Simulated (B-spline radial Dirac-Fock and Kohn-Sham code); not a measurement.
Electron momentum distribution of Po⁷⁸⁺: Compton profiles

System: polonium as Po⁷⁸⁺ in the configuration 1s2 2s2 2p2.

Method: the impulse approximation on relativistic Hartree-Fock (Dirac-Fock) wave functions, averaged over the configuration. Computed with a B-spline atomic structure program. pz is in atomic units of momentum; subshell profiles are per electron, for a selection of subshells; open shells are spread over both j values by their weights.

| pz | J total | J 1s1/2 | J 2s1/2 | J 2p1/2 | J 2p3/2 |
| --- | --- | --- | --- | --- | --- |
| 0 | 0.1061 | 0.00848 | 0.0291 | 0.0141 | 0.0161 |
| 1.3 | 0.1058 | 0.00848 | 0.0290 | 0.0141 | 0.0161 |
| 1.9 | 0.1053 | 0.00847 | 0.0288 | 0.0141 | 0.0161 |
| 2.7 | 0.1046 | 0.00846 | 0.0284 | 0.0141 | 0.0161 |
| 3.9 | 0.1030 | 0.00844 | 0.0276 | 0.0141 | 0.0161 |
| 5.6 | 0.09976 | 0.00839 | 0.0261 | 0.0141 | 0.0160 |
| 8.1 | 0.09344 | 0.00830 | 0.0232 | 0.0140 | 0.0159 |
| 12 | 0.08105 | 0.00808 | 0.0177 | 0.0136 | 0.0153 |
| 17 | 0.06394 | 0.00770 | 0.0110 | 0.0126 | 0.0136 |
| 24 | 0.04360 | 0.00702 | 0.00458 | 0.0101 | 0.0102 |
| 35 | 0.02464 | 0.00578 | 0.00113 | 0.00591 | 0.00517 |
| 50 | 0.01354 | 0.00411 | 0.000767 | 0.00235 | 0.00166 |
| 72 | 0.006621 | 0.00231 | 0.000592 | 0.000602 | 0.000314 |
| 100 | 0.002889 | 0.00108 | 0.000282 | 0.000137 | 5.07e-05 |

J(0) = 0.1061. The 2s1/2 subshell gives the largest part, 55 %.

Mean momentum ⟨p⟩ by subshell (a.u.): 1s1/2 94.6, 2s1/2 35.1, 2p1/2 45.5, 2p3/2 38.7.
